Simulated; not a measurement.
Someone proposes this structure and relaxes it. [In(Et)2]+, multiplicity 3.

```xyz
15

In    -0.0401     0.0548     0.0054
C     -0.2859    -0.7110     2.2659
C      0.2264    -2.1632     2.4322
H     -1.3250    -0.6015     2.4855
H      0.3052    -0.0054     2.8519
H      1.2603    -2.2238     2.1774
H     -0.3527    -2.8485     1.7886
H      0.0815    -2.4618     3.4564
C      0.2734     0.7219    -2.2615
C     -0.2152     2.1153    -2.4456
H     -0.3312     0.0139    -2.8110
H      1.3069     0.5873    -2.4212
H      0.4230     2.8656    -1.8513
H     -1.2467     2.2384    -2.1873
H     -0.0800     2.4180    -3.4853
```
Charge +1, spin multiplicity 3.

The numbers are results of PBE0/def2-TZVP with def2 ECPs, unrestricted, not measurements.

After 40 energy evaluations the energy has fallen by 1.39 eV and the intended bonds are there, in a shape that is bent, 92°. The end point (C1): minimum.

Final geometry:
```xyz
15

In    -1.4876     0.8744     0.5048
C     -0.1482    -0.5430     2.1019
C      0.0539    -1.9012     1.5402
H     -0.8650    -0.4290     2.9143
H      0.7136     0.1191     2.1710
H      0.6798    -1.9075     0.6463
H     -0.8813    -2.4274     1.3395
H      0.5863    -2.5054     2.2914
C      0.2711     0.6575    -1.2828
C      0.0053     1.7145    -2.2893
H      0.0279    -0.3721    -1.5430
H      1.1441     0.7636    -0.6413
H      0.1223     2.7246    -1.8928
H     -0.9722     1.6185    -2.7654
H      0.7499     1.6134    -3.0947
```

At this level the state lies 1.57 eV above the end found at multiplicity 1. At the end point <S²> = 2.02. Spin–orbit coupling is left out, which matters for heavy atoms. Bonds are judged by distance (1.2 times the sum of covalent radii, 1.32 for bridging hydrogen, 1.5 where pieces are held stiffly; atoms across a flat four-ring of two O, N, S or halogen bridges, and doubly bridged s-block atoms, are not joined).
